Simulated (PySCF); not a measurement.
## Computed structure and properties of [Ce(NC)3]+

System: [Ce(NC)3]+ (singlet); start: displaced along the imaginary mode (C3v). Method: PySCF 2.14.0, RKS PBE0, Ce lcecp-2-SVP with ECP46, N def2-SVP, C def2-SVP; non-relativistic Hamiltonian with scalar-relativistic core potentials where named; density fitting; no spin-orbit coupling.

Input of the relaxation:

```python
mol = gto.M(atom='''
Ce     0.00000     0.00000    -0.13853
N      2.14181     0.00003     0.24710
C      3.34556     0.00004     0.25000
N     -1.07093     1.85485     0.24710
C     -1.67282     2.89732     0.25000
N     -1.07089    -1.85488     0.24710
C     -1.67275    -2.89736     0.25000''',
    basis={'Ce': 'lcecp-2-SVP', 'N': 'def2-SVP', 'C': 'def2-SVP'},
    ecp={'Ce': 'lcecp-2-SVP'},
    charge=1, spin=0)
mf = dft.RKS(mol, xc='PBE0')
mf.grids.atom_grid = (50, 194)  # f atoms: unpruned, at least (60, 302)
mf = mf.density_fit()  # fitting sets: Ce AutoAux, N def2-universal-JKFIT, C def2-universal-JKFIT
mf.conv_tol = 1e-08; mf.max_cycle = 55
mf.kernel(dm0)  # dm0: converged density of the start geometry
# quasi-Newton relaxation in Cartesian coordinates to a largest gradient under 0.00045 Eh/bohr, steps kept in the point group
```

Run from Python with OMP_NUM_THREADS=2; the lines above give its settings. Where DIIS fails, smearing, a level shift and second-order steps follow.
It took 79 s on 2 threads of Arm Neoverse V1, on a shared host, from the converged density of the start.

Course of the relaxation:

```
step  energy above end (eV)  largest force component within the symmetry (eV/Å)
   0                 0.2053                                               0.801
   1                 0.1346                                               0.344
   2                 0.0637                                               0.308
   3                 0.0419                                               0.758
   4                 0.0338                                               0.502
   5                 0.0257                                               0.131
   6                 0.0228                                               0.293
   7                 0.0162                                               0.624
  10                 0.0026                                               0.042
  11                 0.0014                                               0.268
  12                 0.0003                                               0.008
  13                 0.0001                                               0.017
  14                 0.0000                                               0.026
  15                 0.0000                                               0.006
```
(The steps between are left out.)

Relaxed geometry (C3v):

```xyz
7

Ce    0.0000    0.0000   -0.7078
N     1.9730    0.0000    0.0848
C     3.0604    0.0000    0.6021
N    -0.9865    1.7086    0.0848
C    -1.5302    2.6503    0.6021
N    -0.9865   -1.7087    0.0848
C    -1.5301   -2.6504    0.6021
```

```json
{"contact": "Ce1–N2 (NC)", "Å": "2.126"}
{"contact": "Ce1–N4 (NC)", "Å": "2.126"}
{"contact": "Ce1–N6 (NC)", "Å": "2.126"}
```

On the finer grid (75, 302):

```yaml
HOMO: not given (4f levels lie in the core)
LUMO: not given (4f levels lie in the core)
Dipole_about_the_centre_of_mass: 6.03 D
Set_of_Mulliken_populations_of_Ce1_outside_the_core_potential: s 2.15, p 6.09, d 1.75, f 0.13
D3_BJ_dispersion_energy_not_in_the_energies: -0.195 eV
```

```csv
atom,Mulliken (e),Löwdin (e),spin (e)
Ce1,1.89,1.56,0.00
N2,-0.41,-0.33,0.00
C3,0.12,0.14,0.00
N4,-0.41,-0.33,0.00
C5,0.12,0.14,0.00
N6,-0.41,-0.33,0.00
C7,0.12,0.14,0.00
```

The large-core potential holds the 4f shell empty.

On the grid (50, 194), as all that follows. Harmonic modes: a minimum within the noise of the softest modes; lowest 58 cm⁻¹ (negative: unstable), highest 2068 cm⁻¹, zero-point energy 0.548 eV.

Taking off one NC (charge -1, singlet; the rest: singlet) in vacuum, both parts rigid, costs 14.33 eV; the small basis without counterpoise inflates it. Most of it is the attraction of opposite charges; other ways to part are cheaper, and one spin state was tried for the rest.

Rigid scan of NC along the line from its metal:

(distance to N2 (Å), energy (eV)): (1.83, 1.430), (1.93, 0.551), (2.03, 0.120), (2.13, 0.000), (2.23, 0.091), (2.33, 0.321), (2.53, 1.002), (2.83, 2.158), (3.23, 3.447), (3.73, 4.521)

One start shape was tried, so this needn't be the lowest isomer.
